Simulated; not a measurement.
Values are calculated unless marked as measured or tabulated.
Tm3+, 66 electrons, occupied as [Xe] 4f12.

Level of theory: scalar-relativistic Kohn-Sham, r2SCAN, spin-unpolarised, spherical densities, finite nucleus; meta-GGA in the generalised Kohn-Sham scheme; Fermi nuclear charge, rms radius 5.2256 fm (a radial shooting solver on a logarithmic mesh with Libxc functionals).

Energy parts (hartree):
total: -13565.7691
kinetic: 14743.1218
electron-nucleus: -33261.6336
Hartree: 5237.3317
exchange-correlation: -284.5890

Orbitals (lengths in bohr, moments of r in powers of bohr):
| orbital | occ. | eigenvalue (hartree) | <r> | <r^4> |
|---|---|---|---|---|
| 1s | 2 | -2182.630 | 0.02001 | 8.090e-07 |
| 2s | 2 | -370.1415 | 0.08486 | 0.0001250 |
| 2p | 6 | -326.8452 | 0.07542 | 0.00009558 |
| 3s | 2 | -84.48882 | 0.2207 | 0.004676 |
| 3p | 6 | -71.31283 | 0.2201 | 0.004962 |
| 3d | 10 | -55.02940 | 0.1999 | 0.003895 |
| 4s | 2 | -17.81727 | 0.4977 | 0.1135 |
| 4p | 6 | -13.46391 | 0.5278 | 0.1502 |
| 4d | 10 | -7.65473 | 0.5703 | 0.2327 |
| 5s | 2 | -3.13781 | 1.211 | 3.999 |
| 5p | 6 | -2.10083 | 1.406 | 7.602 |
| 4f | 12 | -1.30841 | 0.7467 | 1.428 |
| 5d | 0 | -0.89536 | 2.027 | 38.09 |
| 6s | 0 | -0.82643 | 2.970 | 139.6 |

The highest occupied level is 4f at -35.604 eV. Summed over all electrons, <r^2> = 32.64 bohr^2, which gives a Langevin (diamagnetic) susceptibility term of -25.8 x 10^-6 cm^3/mol. For comparison, the ionisation energy in NIST's Atomic Spectra Database is 42.41 eV (semi-empirical). In exact Kohn-Sham theory the highest level is minus the ionisation energy, but local and semilocal functionals leave it too shallow, through self-interaction and a potential that decays too fast; potentials with the right tail come closer. The density falls to 0.001 e/bohr^3 at r = 3.08 bohr.

Beside tabulated values, note that spin-unpolarised runs miss the spin-polarisation part of the exchange energy of open shells.

Time and hardware: the run behind this took 0.19 s on one thread (processor not recorded).
